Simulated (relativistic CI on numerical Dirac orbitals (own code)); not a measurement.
## Slater and spin-orbit integrals, No17+

These numbers are calculated, not measured: Dirac-Coulomb-Breit CI, separate exchange-only KLI orbitals for each configuration, model QED (radiative potential, 1s self-energy scaled to tabulated hydrogen-like ionisation energies), unscaled Slater integrals (own radial code, finite nucleus).

Slater integrals F^k, G^k are unscaled and averaged over j, outside the closed core [Xe] 4f14 5d10; ζ comes from projecting the Hamiltonian with its Breit term on Σ l·s of the shell.

- 5f5 6s2: F^2(5f,5f) = 128880, F^4(5f,5f) = 87054, F^6(5f,5f) = 65139, ζ(5f) = 7540.1 cm⁻¹; <r>(5f) = 0.797, <r^2>(5f) = 0.7242 (bohr units).
- 5f4 6s2 6p: F^2(5f,5f) = 129760, F^4(5f,5f) = 87688, F^6(5f,5f) = 65639, ζ(5f) = 7820.5, F^2(5f,6p) = 85569, G^2(5f,6p) = 40671, G^4(5f,6p) = 33658, ζ(6p) = 185840 cm⁻¹; <r>(5f) = 0.7914, <r^2>(5f) = 0.7139, <r>(6p) = 1.151, <r^2>(6p) = 1.471 (bohr units).
- 5f6 6s: F^2(5f,5f) = 128350, F^4(5f,5f) = 86673, F^6(5f,5f) = 64840, ζ(5f) = 7406.9, G^3(5f,6s) = 53988 cm⁻¹; <r>(5f) = 0.8006, <r^2>(5f) = 0.7307, <r>(6s) = 1.031, <r^2>(6s) = 1.177 (bohr units).

Averages of the first 9 configurations, taken without configuration mixing, which lowers the lowest level and can move excited configurations by several eV; other configurations of the list can lie among them:

```json
{"Configuration": "5f5 6s2", "Parity": "odd", "States": "2002", "Average energy above the lowest level (eV)": "14.4"}
{"Configuration": "5f4 6s2 6p", "Parity": "odd", "States": "6006", "Average energy above the lowest level (eV)": "36.7"}
{"Configuration": "5f6 6s", "Parity": "even", "States": "6006", "Average energy above the lowest level (eV)": "45.6"}
{"Configuration": "5f3 6s2 6p 7s", "Parity": "even", "States": "4368", "Average energy above the lowest level (eV)": "164.8"}
{"Configuration": "5f4 6s2 7s", "Parity": "even", "States": "2002", "Average energy above the lowest level (eV)": "138.6"}
{"Configuration": "5f4 6s2 8s", "Parity": "even", "States": "2002", "Average energy above the lowest level (eV)": "212.0"}
{"Configuration": "5f3 6s2 7s2", "Parity": "odd", "States": "364", "Average energy above the lowest level (eV)": "270.7"}
{"Configuration": "5f2 6s2 6p 7s2", "Parity": "odd", "States": "546", "Average energy above the lowest level (eV)": "301.0"}
{"Configuration": "5f2 6s2 7s2 8s", "Parity": "even", "States": "182", "Average energy above the lowest level (eV)": "486.8"}
```

Time and hardware: the run behind this took 2.4 s (wall time) on one thread of Arm Neoverse N1. The host was shared with other jobs.
